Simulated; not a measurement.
All-electron atom: U7+ in [Hg] 6p5.

Calculated with a radial shooting solver on a logarithmic mesh with Libxc functionals: Dirac Kohn-Sham, exchange-only PBE, spin-unpolarised, spherical densities, finite nucleus; open shells fill j = l - 1/2 first; Fermi nuclear charge, rms radius 5.8571 fm.

Energy parts (hartree):
part                   energy
total             -28049.5635
kinetic            34307.5024
electron-nucleus  -72065.1592
Hartree            10177.7094
exchange            -469.6160

Orbitals (lengths in bohr, moments of r in powers of bohr; <r^-3> diverges for s and p1/2):
orbital  occ.  eigenvalue (hartree)  <r^-3>  small-component weight
1s1/2       2             -4253.246       -                1.27e-01
2s1/2       2             -797.1307       -                3.00e-02
2p1/2       2             -769.5987       -                3.02e-02
2p3/2       4             -628.9727   35330                2.55e-02
3s1/2       2             -203.7325       -                1.03e-02
3p1/2       2             -191.0276       -                1.03e-02
3p3/2       4             -158.6292    8763                8.89e-03
3d3/2       4             -138.1960    1559                8.79e-03
3d5/2       6             -131.6203    1200                8.44e-03
4s1/2       2             -54.37089       -                3.74e-03
4p1/2       2             -48.61170       -                3.64e-03
4p3/2       4             -40.16015    2312                3.11e-03
4d3/2       4             -30.90399   385.8                2.90e-03
4d5/2       6             -29.34859   288.9                2.77e-03
4f5/2       6             -17.19019   71.28                2.43e-03
4f7/2       8             -16.78459   66.71                2.38e-03
5s1/2       2             -14.61206       -                1.21e-03
5p1/2       2             -12.36346       -                1.12e-03
5p3/2       4             -10.34128   553.0                9.39e-04
5d3/2       4              -7.00845   77.49                7.56e-04
5d5/2       6              -6.70077   57.51                7.19e-04
6s1/2       2              -4.65676       -                3.45e-04
6p1/2       2              -3.92434       -                2.97e-04
6p3/2       3              -3.48265   121.5                2.51e-04

The highest occupied level is 6p3/2 at -94.768 eV. The electron density at the nucleus is 6.136e+06 e/bohr^3. Summed over all electrons, <r^2> = 36.63 bohr^2, which gives a Langevin (diamagnetic) susceptibility term of -29 x 10^-6 cm^3/mol.

Cost: the calculation behind this took 0.17 s of wall time on one thread (processor not recorded).
